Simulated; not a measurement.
A search over several starts for the lowest SCF solution of InMe2(OH) (C2H7InO) at the given spin, in a small basis.

```yaml
crystal:
  periodic: [false, false, false]
  atoms:
    - {symbol: C, position_ang: [2.071201, -0.523225, -0.110646]}
    - {symbol: C, position_ang: [-1.452643, 1.437696, -0.044272]}
    - {symbol: In, position_ang: [-0.076848, -0.252620, 0.024969]}
    - {symbol: O, position_ang: [-0.921337, -2.093648, 0.287840]}
    - {symbol: H, position_ang: [2.531078, 0.195807, -0.814772]}
    - {symbol: H, position_ang: [2.270040, -1.559407, -0.443387]}
    - {symbol: H, position_ang: [2.517168, -0.376424, 0.892958]}
    - {symbol: H, position_ang: [-1.220509, 2.135841, 0.783977]}
    - {symbol: H, position_ang: [-2.500252, 1.093928, 0.048987]}
    - {symbol: H, position_ang: [-1.326915, 1.975753, -1.004416]}
    - {symbol: H, position_ang: [-1.890983, -2.033691, 0.378751]}
basis:
  gaussian: {orbitals: def2-SVP, initial_orbitals: start.molden}
hamiltonian: {xc: pbe0, dispersion: d4}
output: {orbitals: {seedname: orbitals}}
```

The file start.molden holds the orbitals of an earlier run on this structure, at another level or in another basis.

```sh
$ dft run in.yaml --threads 2 --pin off --events-out ev --progress --plain --max-ram 4352MiB
```

Output, abridged:

```
Functional definition: PBE0
1232 factors; their error is unknown
mean field evaluation 1: about -9400.7495 eV, gradient 5.8e0 eV
mean field evaluation 2: about -9400.8570 eV, gradient 1.7e-1 eV
mean field evaluation 4: about -9400.9608 eV, gradient 1.2e-3 eV
mean field evaluation 8: about -9387.7407 eV, gradient 7.7e1 eV
mean field evaluation 16: about -9400.8594 eV, gradient 2.9e-2 eV
mean field -9400.96082587 eV, -345.4789381505 hartree, gradient 1.4e-5 eV, S^2 0.000000; 1 other end points of the search recorded, 0 dependent functions left out
reference -9400.96086264 eV, -345.4789395019 hartree; 24, 24 occupied and 79, 79 virtual orbitals, 1232 factors
Total energy: -9401.10451673 eV, -345.4842186924 hartree
```

Run time 2.9 s (2 threads of Intel Xeon Platinum 8488C on a shared host).

In the def2 sets In takes a core potential; there is no spin–orbit coupling.
